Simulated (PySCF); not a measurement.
# Predicted spectroscopic data

- coordinates at the GFN2-xTB level
- shieldings: GIAO PBE0/pcSseg-1
- run in PySCF 2.14.0 with density-fitted response routines
- rapidly exchanging positions averaged, no solvent model, a single conformation, non-relativistic Hamiltonian

Scale: ¹H, ¹³C vs TMS (reference shieldings calculated alike). Splittings of carbon signals by F and P are missing where no couplings were computed. Where no couplings were computed, multiplicities follow the n + 1 count of equivalent neighbours, and m marks all less simple cases (inequivalent or close neighbours, rings, F or P nearby). Shifts are as computed. Against solution values, carbons near 30 ppm lie about +3 ppm off and those near 130 ppm about +5 ppm. Of 1211 compounds with measured shifts, 218 miss one by over three times the rms of a fit or turn the order of signals round; such compounds aren't used in these exercises.

Compound 1 (C7H10OSi). ¹H NMR (400 MHz, computed): δ 6.43 (s, 1H), 5.95 (m, 1H), 5.65 (m, 1H), 5.54 (m, 1H), 4.08 (m, 2H), 3.30 (d, 2H), 1.85 (m, 2H). ¹³C{¹H} NMR (computed): δ 235.7 (C), 184.3 (C), 147.8 (CH), 145.3 (CH), 125.9 (CH2), 50.0 (CH2), 15.3 (CH2). Structure: `InChI=1S/C7H10OSi/c1-2-3-6-4-7(8)9-5-6/h2,4H,1,3,5,9H2`.

Compound 2 (C7H7FN2). ¹H NMR (400 MHz, computed): δ 9.31 (m, 1H), 7.10 (m, 1H), 1.82 (m, 1H), 1.70 (m, 2H), 1.24 (m, 2H). ¹³C{¹H} NMR (computed): δ 172.2 (C), 172.2 (C), 143.3 (CH), 115.8 (CH), 19.9 (CH), 17.0 (CH2). Structure: SMILES Fc1cnnc(C2CC2)c1.

Compound 3 (C3H12FPSi3). ¹H NMR (400 MHz, computed): δ 5.21 (m, 1H), 5.02 (m, 1H), 4.11 (m, 1H), 4.11 (m, 1H), 3.79 (m, 1H), 3.33 (m, 1H), 2.65 (m, 1H), 2.12 (m, 1H), 1.46 (m, 1H), 1.19 (m, 2H), 1.03 (m, 1H). ¹³C{¹H} NMR (computed): δ 91.9, 30.3, 4.2. Structure: SMILES F[C@@H]1CC[SiH2][SiH2][Si@H]1P.

Run times: 3 timed runs behind this (PBE0/pcSseg-1 NMR shielding; inputs of 17 to 20 atoms) needed 35 to 89 s of wall time each, on one thread of Arm Neoverse N1 or Intel Xeon 6975P-C (where recorded). Some hosts were shared with other jobs, which can slow a run.
